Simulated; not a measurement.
Basis-set extrapolation for `OC(F)(C(F)F)C(F)F` (PBE0-D4/def2-TZVP geometry, frozen core, the Gaussian-basis code of the program). Multiplicity 1, RHF reference.

|  | def2-TZVPP | def2-QZVPP |
| --- | --- | --- |
| HF | -687.706530 | -687.735923 |
| MP2 correlation | -1.957535 | -2.130551 |
| CCSD(T) correlation | -2.042121 | not run |

Energies in hartree. Use E(X) = E(∞) + A·exp(−7.88·√X) for Hartree–Fock and E(X) = E(∞) + B·X^(−2.97) for correlation, with X = 3 and 4, and add CCSD(T) minus MP2 of the smaller set to the MP2 limit.

Q: What is the CCSD(T) energy at the basis-set limit?

A: HF limit: -687.735923 + (-0.029393) × 0.13774 = -687.73997. MP2 limit: -2.130551 + (-0.173016) × 0.74074 = -2.25871. Higher-order term: -2.042121 − (-1.957535) = -0.08459. Total: -690.08327 hartree, 878.5 kJ/mol below CCSD(T)/def2-TZVPP.

Wall time of a run on this molecule: PBE0-D4/def2-TZVP vibrational analysis, 85 s. It ran on one NVIDIA H100 GPU, with 5 threads of AMD EPYC 7R13. Shared host and GPU; development build.
